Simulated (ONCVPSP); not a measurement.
**Building the ONCV potential for Ho (Z = 67) (LDA (Perdew-Zunger), scalar-relativistic).**

ONCVPSP 4.0.1 input, shortened (lines: element, Z, core and valence counts, functional; n l f; lmax; l rc ep ncon nbas qcut; lloc lpopt rc5 dvloc0; l nproj debl; icmod fcfact rcfact), LDA (Perdew-Zunger), scalar-relativistic:

```
  Ho 67.00    9    5        3      upf
    1    0    2.00
    2    0    2.00
    2    1    6.00
    3    0    2.00
    3    1    6.00
    3    2   10.00
    4    0    2.00
    4    1    6.00
    4    2   10.00
    4    3   11.00
    5    0    2.00
    5    1    6.00
    5    2    1.00
    6    0    1.00
    3
    0    1.85    0.00    3    8    5.60
    1    2.40    0.00    3    6    5.30
    2    2.60    0.00    5    8    3.10
    3    1.35    0.00    4    8   11.40
    3    5    1.35    0.00
    0    2    0.30
    1    1    3.90
    2    2    1.30
    3    0    3.60
    1    0.25    0.00
```

All-electron outer shells of the reference configuration (LDA (Perdew-Zunger), scalar-relativistic, ld1.x):

```json
{"shell": "4d", "level (eV)": "-158.37", "outermost node (bohr)": "0.25", "outermost maximum (bohr)": "0.52"}
{"shell": "5s", "level (eV)": "-49.79", "outermost node (bohr)": "0.61", "outermost maximum (bohr)": "1.13"}
{"shell": "5p", "level (eV)": "-25.31", "outermost node (bohr)": "0.66", "outermost maximum (bohr)": "1.29"}
{"shell": "6s", "level (eV)": "-3.80", "outermost node (bohr)": "1.55", "outermost maximum (bohr)": "3.39"}
{"shell": "4f", "level (eV)": "-2.70", "outermost node (bohr)": "–", "outermost maximum (bohr)": "0.52"}
{"shell": "5d", "level (eV)": "-0.96", "outermost node (bohr)": "0.75", "outermost maximum (bohr)": "2.22"}
```

Calculated quality:

| Property | Result |
| --- | --- |
| Cutoffs needed | 63 Ha and 147 Ha (the cutoffs (Ha) at which the residual kinetic energy of the hardest occupied pseudo-wave falls to 1 and 0.1 mHa per electron) |
| Ghost test | ghosts flagged at negative energy: s at -536.8 eV, p at -30.0 eV; GHOST(+) flagged for d at 232.7 eV; a true bound ghost makes a file unfit for plane-wave use |
| Configuration tests | 4 of 4 tests not solved or not reliable; not counted: 4f11 5s2 5p6 5d0 6s2 (all-electron energy unsafe for a near-neutral lanthanide with less than one 5d electron, printed error +11 meV) |
| rms error of d²Exc/dni dnj | 4.49 mHa without and 1.94 mHa with the model core |

Generation and tests took about 3.2 s on one core of a shared server CPU.
